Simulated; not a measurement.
`C[O][Al]([OH])[Br]` and `C[O][Al]([SH])[Br]` differ in one atom or group.

PBE0-D4/def2-TZVP geometries, multiplicity 1. Each molecule was computed in one conformer, which needn't be the lowest.

Scalar relativity is left out up to krypton.

| property | `C[O][Al]([OH])[Br]` |
| --- | --- |
| zero-point energy (PBE0-D4/def2-TZVP) / kJ/mol | 150.7 |
| HOMO–LUMO gap (B3LYP/def2-TZVPP) / eV | 7.13 |
| HOMO–LUMO gap (PBE/def2-TZVPP) / eV | 5.27 |
| HOMO–LUMO gap (ωB97M-V/def2-TZVPP) / eV | 11.69 |
| size of the dipole moment (B3LYP/def2-TZVPP) / D | 0.39 |
| ideal-gas entropy at 298 K and 1 bar (rigid rotor, harmonic PBE0-D4/def2-TZVP) / J/(mol·K) | 376 |

**Question.** Give the same properties after the change, and the shifts. (Best estimate.)

**Answer.** The calculation gave: 
| property | `C[O][Al]([SH])[Br]` | shift |
| --- | --- | --- |
| zero-point energy (PBE0-D4/def2-TZVP) / kJ/mol | 139.7 | -11.0 |
| HOMO–LUMO gap (B3LYP/def2-TZVPP) / eV | 6.64 | -0.49 |
| HOMO–LUMO gap (PBE/def2-TZVPP) / eV | 5.06 | -0.21 |
| HOMO–LUMO gap (ωB97M-V/def2-TZVPP) / eV | 11.02 | -0.67 |
| size of the dipole moment (B3LYP/def2-TZVPP) / D | 1.83 | 1.44 |
| ideal-gas entropy at 298 K and 1 bar (rigid rotor, harmonic PBE0-D4/def2-TZVP) / J/(mol·K) | 391 | 15 |

Dipoles are sizes alone; their direction can turn.

B3LYP here is the variant with VWN-RPA as its local correlation; programs differ in this.

Spin–orbit coupling is left out; it splits and shifts lone-pair levels of the heavy atoms by tenths of an eV.

Positive LUMOs are unbound, so they and the gaps depend on the basis.

Wall-clock times of runs on species here (9 atoms): PBE0-D4/def2-TZVPP single point (2 runs), 2.6 to 3.2 s each; B97M-V/def2-TZVPP single point (2 runs), 6.5 to 10 s each; wB97M-V/def2-TZVPP single point (2 runs), 8 to 12 s each; PBE0-D4/def2-TZVP relaxation (2 runs), 28 to 45 s each; PBE0-D4/def2-TZVP vibrational analysis (2 runs), 1.9 to 2.3 min each. They ran on 4 threads of Intel Xeon at 2.6 GHz (where recorded). Some hosts were shared, so the times are rough. The program was a development build.
